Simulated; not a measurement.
Consider the ligand exchange at the Sn–C bond: `N=[C](S)[SnH3]` + `OC(F)(F)F` → `FC(F)(F)[O][SnH3]` + `N=CS`.

Program: an electronic-structure code. Geometries: PBE0-D4/def2-TZVP. ΔE: electronic, gas phase. CCSD(T)/CBS is the MP2 limit (def2-TZVPP, def2-QZVPP) plus CCSD(T) − MP2 in def2-TZVPP, frozen cores. This one scheme is used for every species. DFT in def2-TZVPP. B3LYP here is the variant with VWN-RPA as its local correlation; programs differ in this. Elements past krypton have def2 core potentials. For Sn outer-core shells are correlated without core-valence functions, which leaves a few kJ/mol of doubt a bond. Each species was taken in one conformer, which may not be the lowest.

```
             level  ΔE (kJ/mol)  difference from CCSD(T)/CBS
            PBE-D4        -57.5                          5.7
         r2SCAN-D4        -66.6                         -3.4
           PBE0-D4        -59.3                          3.9
          B3LYP-D4        -67.7                         -4.5
           ωB97X-V        -72.3                         -9.1
           ωB97M-V        -67.8                         -4.6
            B2PLYP        -68.8                         -5.6
               PBE        -59.7                          3.5
            r2SCAN        -67.0                         -3.8
              PBE0        -61.3                          1.9
             B3LYP        -71.5                         -8.3
     HF/def2-TZVPP        -83.3                        -20.1
    MP2/def2-TZVPP        -59.3                          3.9
SCS-MP2/def2-TZVPP        -65.6                         -2.4
   CCSD/def2-TZVPP        -64.8                         -1.6
CCSD(T)/def2-TZVPP        -61.5                          1.7
     HF/def2-QZVPP        -84.6                        -21.4
    MP2/def2-QZVPP        -60.7                          2.5
SCS-MP2/def2-QZVPP        -67.0                         -3.8
      HF/CBS(def2)        -84.8                        -21.6
     MP2/CBS(def2)        -61.0                          2.2
    CCSD/CBS(def2)        -66.6                         -3.4
       CCSD(T)/CBS        -63.2                            0
```

Largest T1 diagnostic among the species: 0.015.

The D4 term adds +3.7 kJ/mol with B3LYP and +2.0 kJ/mol with PBE0; it sums over pairs of atoms, weighted by their polarisabilities, and B3LYP, whose exchange is more repulsive, gets the larger term. In def2-TZVPP, CCSD(T) changes the Hartree–Fock value by +21.8 kJ/mol (the triples alone add +3.3 kJ/mol) and MP2 changes it by +24.0 kJ/mol.

CCSD(T)/CBS has its own doubt, a few kJ/mol and more with outer-core shells, so smaller differences from it don't rank the levels.

Wall-clock times of runs on species here (6 to 9 atoms): PBE-D4/def2-TZVPP single point (4 runs), 1.2 to 2.7 s each on 2 to 4 threads; B3LYP-D4/def2-TZVPP single point (4 runs), 1.6 to 5.5 s each on 2 to 4 threads; wB97X-V/def2-TZVPP single point (4 runs), 3.3 to 9 s each on 2 to 4 threads; CCSD(T)/def2-QZVPP single point, 8 s on one NVIDIA H100 GPU, with 2 threads; PBE0-D4/def2-TZVP relaxation (4 runs), 12 to 51 s each on 2 to 4 threads; PBE0-D4/def2-TZVP vibrational analysis (2 runs), 60 s to 2.8 min each on 2 to 4 threads. They ran on various AMD EPYC and Arm Neoverse processors (where recorded). Some hosts and some GPUs were shared, and the program was a development build.
